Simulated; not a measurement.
Program: an electronic-structure code. Geometries: PBE0-D4/def2-TZVP. ΔE: electronic, gas phase. CCSD(T)/CBS adds triple-zeta CCSD(T) − MP2 to the extrapolated MP2 energy (def2 sets, frozen cores). Functionals use def2-TZVPP. For Br outer-core shells are correlated without core-valence functions, which leaves a few kJ/mol of doubt a bond. Scalar relativity is left out up to krypton. Each species was taken in one conformer, which may not be the lowest.

`F[SiH]1C=N1` + `CB(Cl)CBr` → `Br[SiH]1C=N1` + `CB(Cl)CF`  (redistribution)

`F[SiH]1C=N1`:

```xyz
6

F    -2.022   -0.026   -0.130
Si   -0.502    0.424   -0.206
C     0.825   -0.683    0.095
N     0.566    0.039    1.134
H    -0.440    1.717   -0.892
H     1.573   -1.472   -0.001
```

`CB(Cl)CBr`:

```xyz
10

C    -0.486    1.254   -0.365
B    -0.083   -0.242   -0.489
Cl   -0.559   -1.156   -1.919
C     0.772   -0.991    0.590
Br   -0.669   -1.519    1.813
H     0.229    1.839   -0.960
H    -1.474    1.464   -0.780
H    -0.435    1.625    0.660
H     1.260   -1.910    0.277
H     1.444   -0.366    1.174
```

`Br[SiH]1C=N1`:

Z-matrix (Å, degrees):
```
Si
C 1 1.764
N 1 1.774 2 42.5
Br 1 2.194 2 122.7 3 98.6
H 1 1.469 2 125.0 3 -97.7
H 2 1.091 1 162.0 3 -176.1
```

`CB(Cl)CF`:

Cartesian coordinates in Å:
```
C 0.407 0.843 -1.040
B 0.522 -0.180 0.116
Cl 2.071 -0.870 0.592
C -0.710 -0.692 0.940
F -1.909 -0.126 0.527
H -0.202 0.400 -1.837
H -0.163 1.717 -0.707
H 1.360 1.162 -1.459
H -0.576 -0.472 2.007
H -0.800 -1.783 0.861
```

Question: Is it downhill or uphill in electronic energy at CCSD(T)/CBS, and by how much? (Estimate.)

Answer: Computed: Uphill: ΔE = +85.9 kJ/mol.

Question: What do these levels give: PBE-D4, revPBE-D4, B97M-V, PBE0-D4, r2SCANh-D4, r2SCAN0-D4, B2PLYP, revPBE, PBE0, BHLYP, CCSD(T)/def2-TZVPP, HF/def2-QZVPP? (Best estimate.)

Answer: The calculation gave: PBE-D4 69.0, revPBE-D4 71.3, B97M-V 77.6, PBE0-D4 71.1, r2SCANh-D4 75.2, r2SCAN0-D4 76.1, B2PLYP 81.8, revPBE 65.0, PBE0 69.2, BHLYP 77.3, CCSD(T)/def2-TZVPP 87.2, HF/def2-QZVPP 79.0 kJ/mol.

Question: What do rigid-rotor, harmonic-oscillator terms from PBE0-D4/def2-TZVP frequencies (298.15 K, 1 bar) make of the CCSD(T)/CBS value? (Best estimate.)

Answer: the program gave: ΔZPE = -1.1 kJ/mol, ΔH = +85.5 kJ/mol, ΔS = 13 J/(mol·K), ΔG = +81.6 kJ/mol. Modes under 50 cm⁻¹ make the entropy rough.

Largest T1 diagnostic among the species: 0.014.

The D4 term adds +3.6 kJ/mol with B3LYP and +1.9 kJ/mol with PBE0; it sums over pairs of atoms, weighted by their polarisabilities, and B3LYP, whose exchange is more repulsive, gets the larger term. In def2-TZVPP, CCSD(T) changes the Hartree–Fock value by +9.7 kJ/mol (the triples alone add +0.5 kJ/mol) and MP2 changes it by +16.4 kJ/mol. Leaving LDA and LC-ωPBE aside and taking each functional with its dispersion term where it has one, the values spread over 12.8 kJ/mol, from PBE-D4 to B2PLYP.

B3LYP here is the variant with VWN-RPA as its local correlation; programs differ in this.

Wall times of runs on species here (6 to 10 atoms): revPBE-D4/def2-TZVPP single point (4 runs), 1.4 to 2.7 s each; LC-wPBE/def2-TZVPP single point (4 runs), 1.9 to 3.5 s each; r2SCANh-D4/def2-TZVPP single point (4 runs), 2.9 to 8 s each; B97M-V/def2-TZVPP single point (4 runs), 5.5 to 12 s each; PBE0-D4/def2-TZVP relaxation (4 runs), 20 to 60 s each; PBE0-D4/def2-TZVP vibrational analysis (4 runs), 59 s to 3.4 min each. They ran on 2 to 4 threads of various Arm Neoverse and Intel Xeon processors. The hosts were shared, so the times are rough. The program was a development build.
